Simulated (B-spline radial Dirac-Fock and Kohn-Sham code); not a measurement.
# Form factor and incoherent scattering function of Po³⁶⁺

System: polonium as Po³⁶⁺, configuration [Kr] 4d10 4f2.

Input file task.json (cfg lists n, l and occupation; rrms is the nuclear radius in fm):

```json
{"items": [{
  "Z": 84,
  "q": 36,
  "cfg": [[1, 0, 2], [2, 0, 2], [2, 1, 6], [3, 0, 2], [3, 1, 6], [3, 2, 10], [4, 0, 2], [4, 1, 6], [4, 2, 10], [4, 3, 2]],
  "A": 209,
  "rrms": 5.5628,
  "do": ["scatter"],
  "s": [0.0, 0.05, 0.06, 0.07, 0.09, 0.11, 0.14, 0.17, 0.22, 0.27, 0.33, 0.41, 0.5, 0.62, 0.77, 0.95, 1.18, 1.46, 1.81, 2.23, 2.76, 3.42, 4.23],
  "pz": [0, 0.1, 0.2, 0.3, 0.4, 0.5, 0.6, 0.8, 1.0, 1.2, 1.4, 1.6, 1.8, 2.0, 2.5, 3.0, 4.0, 5.0, 7.0, 10.0, 15.0, 20.0, 30.0, 40.0, 60.0, 100.0],
  "hv_scatter": [2000, 8047.8, 10000, 30000, 50000, 200000, 500000, 1000000]
}]}
```

Run with: `python xray_run.py task.json out`

These are calculated numbers from an atomic code on a B-spline grid; the model is configuration-average Dirac-Fock orbitals. f₀ is the Fourier transform of the spherical electron density, S the Waller-Hartree incoherent function, and s = sin θ/λ. The electron scattering factor follows from the Mott-Bethe formula f_e = 0.023934 Å⁻¹·(Z − f₀)/s².

```
s (Å⁻¹)      f₀       S  f_e (Å)
      0  48.000   0.000        –
   0.05  47.933   0.052  345.288
   0.06  47.904   0.076  239.979
   0.07  47.869   0.103  176.480
   0.09  47.784   0.169  107.011
   0.11  47.678   0.252   71.845
   0.14  47.481   0.407   44.595
   0.17  47.237   0.596   30.446
   0.22  46.733   0.986   18.428
   0.27  46.112   1.461   12.439
   0.33  45.223   2.132    8.522
   0.41  43.819   3.170    5.721
    0.5  41.991   4.487    4.022
   0.62  39.254   6.392    2.786
   0.77  35.579   8.852    1.955
   0.95  31.177  11.728    1.401
   1.18  26.128  15.124    0.995
   1.46  21.370  18.827    0.703
   1.81  17.499  22.865    0.486
   2.23  14.722  26.829    0.333
   2.76  12.173  30.562    0.226
   3.42   9.345  33.880    0.153
   4.23   6.791  36.836    0.103
```

f₀ starts at the number of electrons, 48, and has fallen to half at s ≈ 1.31 Å⁻¹. The sum of ⟨r²⟩ over the electrons is 3.626 bohr². For an ion f_e diverges as s goes to zero, because of the net charge.
